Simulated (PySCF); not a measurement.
Isomers of C5H10O2Si.

All values: PBE0/def2-SVPD (PySCF) at GFN2-xTB geometries, gas phase, one conformer each. Core orbitals are frozen in the response; Δα² is half the sum of the squared differences of the principal polarisabilities.

Question: Rank by polarisability anisotropy Δα, lowest first.
A. `[CH2:1]=[CH:2][O:3][C@@H:4]1[CH2:5][O:6][SiH2:7][CH2:8]1` with C1–C2–O3–C4 1°, C2–O3–C4–C5 -166°, O3–C4–C5–O6 -85°, C4–C5–O6–Si7 -14°, C5–O6–Si7–C8 -7°, O6–Si7–C8–C4 25°
B. `[CH2:1]=[CH:2][O:3][C@H:4]1[CH2:5][CH2:6][O:7][SiH2:8]1` with C1–C2–O3–C4 0°, C2–O3–C4–C5 176°, O3–C4–C5–C6 154°, C4–C5–C6–O7 -37°, C5–C6–O7–Si8 25°, C6–O7–Si8–C4 -4°
C. `[CH2:1]=[CH:2][CH2:3][O:4][Si@H:5]([CH3:6])[CH:7]=[O:8]` with C1–C2–C3–O4 2°, C2–C3–O4–Si5 -175°, C3–O4–Si5–C6 71°, O4–Si5–C7–O8 16°

Answer: C (3.12 Å³), A (3.46 Å³), B (3.77 Å³).

Question: Rank by HOMO energy, highest first.
A. `[CH2:1]=[CH:2][O:3][C@@H:4]1[CH2:5][O:6][SiH2:7][CH2:8]1` with C1–C2–O3–C4 1°, C2–O3–C4–C5 -166°, O3–C4–C5–O6 -85°, C4–C5–O6–Si7 -14°, C5–O6–Si7–C8 -7°, O6–Si7–C8–C4 25°
B. `[CH2:1]=[CH:2][O:3][Si@H:4]1[CH2:5][CH2:6][O:7][CH2:8]1` with C1–C2–O3–Si4 -4°, C2–O3–Si4–C5 79°, O3–Si4–C5–C6 104°, Si4–C5–C6–O7 31°, C5–C6–O7–C8 -52°, C6–O7–C8–Si4 44°
C. `[CH2:1]=[CH:2][O:3][C@H:4]1[CH2:5][CH2:6][O:7][SiH2:8]1` with C1–C2–O3–C4 0°, C2–O3–C4–C5 176°, O3–C4–C5–C6 154°, C4–C5–C6–O7 -37°, C5–C6–O7–Si8 25°, C6–O7–Si8–C4 -4°

Answer: C (-6.77 eV), A (-6.90 eV), B (-7.12 eV).

All values together:

```csv
SMILES,μ (D),HOMO (eV),LUMO (eV),α (Å³),Δα (Å³)
C[Si@@H](C=O)OC1CC1,1.90,-6.86,-1.57,13.05,3.17
C=CO[C@H]1CCO[SiH2]1,1.10,-6.77,0.27,13.24,3.77
C=CO[C@@H]1CO[SiH2]C1,1.79,-6.90,0.39,13.17,3.46
C=CO[Si@H]1CCOC1,1.55,-7.12,0.32,13.30,3.95
C=CCO[Si@H](C)C=O,2.18,-6.84,-1.55,13.61,3.12
```

Conformers: `[CH3:1][Si@@H:2]([CH:3]=[O:4])[O:5][CH:6]1[CH2:7][CH2:8]1` with C1–Si2–C3–O4 123°, C1–Si2–O5–C6 -177°, Si2–O5–C6–C7 56°; `[CH2:1]=[CH:2][O:3][C@H:4]1[CH2:5][CH2:6][O:7][SiH2:8]1` with C1–C2–O3–C4 0°, C2–O3–C4–C5 176°, O3–C4–C5–C6 154°, C4–C5–C6–O7 -37°, C5–C6–O7–Si8 25°, C6–O7–Si8–C4 -4°; `[CH2:1]=[CH:2][O:3][C@@H:4]1[CH2:5][O:6][SiH2:7][CH2:8]1` with C1–C2–O3–C4 1°, C2–O3–C4–C5 -166°, O3–C4–C5–O6 -85°, C4–C5–O6–Si7 -14°, C5–O6–Si7–C8 -7°, O6–Si7–C8–C4 25°; `[CH2:1]=[CH:2][O:3][Si@H:4]1[CH2:5][CH2:6][O:7][CH2:8]1` with C1–C2–O3–Si4 -4°, C2–O3–Si4–C5 79°, O3–Si4–C5–C6 104°, Si4–C5–C6–O7 31°, C5–C6–O7–C8 -52°, C6–O7–C8–Si4 44°; `[CH2:1]=[CH:2][CH2:3][O:4][Si@H:5]([CH3:6])[CH:7]=[O:8]` with C1–C2–C3–O4 2°, C2–C3–O4–Si5 -175°, C3–O4–Si5–C6 71°, O4–Si5–C7–O8 16°.

Time and hardware: 5 timed runs behind this (TDDFT PBE0/def2-SVPD; inputs of 18 atoms) needed 1.8 to 2.1 min of wall time each (median 1.9 min), on one thread of Arm Neoverse N1. The hosts were shared with other jobs, which can slow a run.
